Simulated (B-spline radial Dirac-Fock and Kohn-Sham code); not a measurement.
## Electron momentum distribution of Np¹⁷⁺: Compton profiles

System: neptunium as Np¹⁷⁺, configuration [Xe] 4f14 5d8.

Input of the calculation (task.json; shells as n, l, electrons):

```json
{"items": [{
  "Z": 93,
  "q": 17,
  "cfg": [[1, 0, 2], [2, 0, 2], [2, 1, 6], [3, 0, 2], [3, 1, 6], [3, 2, 10], [4, 0, 2], [4, 1, 6], [4, 2, 10], [4, 3, 14], [5, 0, 2], [5, 1, 6], [5, 2, 8]],
  "A": 237,
  "rrms": 5.7436,
  "do": ["scatter"],
  "s": [0.0, 0.1, 0.12, 0.14, 0.17, 0.21, 0.26, 0.32, 0.39, 0.48, 0.58, 0.71, 0.87, 1.06, 1.29, 1.58, 1.93, 2.36, 2.88, 3.52, 4.3, 5.25, 6.42],
  "pz": [0, 0.1, 0.2, 0.3, 0.4, 0.5, 0.6, 0.8, 1.0, 1.2, 1.4, 1.6, 1.8, 2.0, 2.5, 3.0, 4.0, 5.0, 7.0, 10.0, 15.0, 20.0, 30.0, 40.0, 60.0, 100.0],
  "hv_scatter": [1000, 2000, 5000, 8047.8, 10000, 17479.3, 30000, 50000]
}]}
```

Command: `python xray_run.py task.json out`

Method: the impulse approximation on Dirac-Fock densities. Computed with a B-spline atomic structure program. pz is in atomic units of momentum; subshell profiles are per electron, for a selection of subshells; open shells are spread over both j values by their weights.

| pz | J total | J 1s1/2 | J 3d3/2 | J 5d5/2 |
| --- | --- | --- | --- | --- |
| 0 | 5.053 | 0.00730 | 0.0240 | 0.131 |
| 0.3 | 5.040 | 0.00730 | 0.0240 | 0.131 |
| 0.4 | 5.030 | 0.00730 | 0.0240 | 0.131 |
| 0.5 | 5.017 | 0.00730 | 0.0240 | 0.131 |
| 0.6 | 5.001 | 0.00730 | 0.0240 | 0.131 |
| 0.8 | 4.958 | 0.00730 | 0.0240 | 0.130 |
| 1 | 4.902 | 0.00730 | 0.0240 | 0.130 |
| 1.2 | 4.830 | 0.00730 | 0.0240 | 0.130 |
| 1.4 | 4.742 | 0.00730 | 0.0240 | 0.129 |
| 1.6 | 4.637 | 0.00730 | 0.0240 | 0.127 |
| 1.8 | 4.515 | 0.00730 | 0.0240 | 0.124 |
| 2 | 4.378 | 0.00730 | 0.0240 | 0.120 |
| 2.5 | 3.984 | 0.00729 | 0.0240 | 0.105 |
| 3 | 3.561 | 0.00729 | 0.0240 | 0.0831 |
| 4 | 2.834 | 0.00727 | 0.0240 | 0.0397 |
| 5 | 2.369 | 0.00726 | 0.0239 | 0.0151 |
| 7 | 1.784 | 0.00721 | 0.0237 | 0.00681 |
| 10 | 1.100 | 0.00711 | 0.0224 | 0.00434 |
| 15 | 0.5446 | 0.00689 | 0.0174 | 0.000640 |
| 20 | 0.3129 | 0.00659 | 0.0111 | 0.000480 |
| 30 | 0.1266 | 0.00583 | 0.00328 | 0.000222 |
| 40 | 0.06108 | 0.00497 | 0.000874 | 5.99e-05 |
| 60 | 0.02013 | 0.00334 | 7.76e-05 | 4.60e-06 |
| 100 | 0.004793 | 0.00135 | 2.05e-06 | < 1e-6 |

J(0) = 5.053. The 5p3/2 subshell gives the largest part, 13 %.

Mean momentum ⟨p⟩ by subshell (a.u.): 1s1/2 114, 2s1/2 40.4, 2p1/2 52.3, 2p3/2 41.9, 3s1/2 20.0, 3p1/2 23.8, 3p3/2 20.6, 3d3/2 24.8, 3d5/2 23.9, 4s1/2 10.7, 4p1/2 12.1, 4p3/2 10.8, 4d3/2 12.1, 4d5/2 11.7, 4f5/2 12.9, 4f7/2 12.7, 5s1/2 5.50, 5p1/2 5.96, 5p3/2 5.44, 5d3/2 5.73, 5d5/2 5.58.
